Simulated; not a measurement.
Gas-phase electronic energies from the program, PBE0-D4/def2-TZVP geometries. CCSD(T)/CBS is the MP2 limit (def2-TZVPP, def2-QZVPP) plus CCSD(T) − MP2 in def2-TZVPP, frozen cores. DFT in def2-TZVPP. Scalar relativity is left out up to krypton. Each species was taken in one conformer, which may not be the lowest.

Consider the formal exchange of groups at the Al–C bond: `[F][AlH][CH2]S` + `C[S][Zn][NH2]` → `[NH2][Zn][AlH][F]` + `CSCS`.

```json
{"level": "r2SCAN-D4", "ΔE (kJ/mol)": "79.6"}
{"level": "r2SCAN0-D4", "ΔE (kJ/mol)": "82.6"}
{"level": "PBE0", "ΔE (kJ/mol)": "74.3"}
{"level": "r2SCAN0", "ΔE (kJ/mol)": "82.9"}
{"level": "MP2/def2-SVP", "ΔE (kJ/mol)": "82.7"}
{"level": "CCSD(T)/def2-SVP", "ΔE (kJ/mol)": "75.2"}
{"level": "MP2/def2-TZVPP", "ΔE (kJ/mol)": "86.4"}
{"level": "CCSD(T)/def2-TZVPP", "ΔE (kJ/mol)": "80.4"}
```

Task: What does CCSD(T)/CBS give? (An estimate is asked.)

Result: The calculation gave: +82.8 kJ/mol. The listed levels differ from it by -3.2, -0.2, -8.5, 0.1, -0.1, -7.6, 3.6, -2.4 kJ/mol.

Largest T1 diagnostic among the species: 0.016.

From PBE to PBE0 (25 % exact exchange), in def2-TZVPP and without D4, ΔE moves by +7.0 kJ/mol. At CCSD(T), def2-SVP lies −7.7 kJ/mol from the extrapolated value and def2-TZVPP −2.4 kJ/mol.

CCSD(T)/CBS has its own doubt, a few kJ/mol, so smaller differences from it don't rank the levels.

Wall-clock times of runs on species here (7 to 10 atoms): CCSD(T)/def2-SVP single point (2 runs), 2.7 to 4.8 s each on 2 threads; PBE0-D4/def2-TZVP vibrational analysis (4 runs), 2 to 3.7 min each on 2 to 4 threads. The processor was Arm Neoverse V1. The hosts were shared, so the times are rough. The program was a development build.
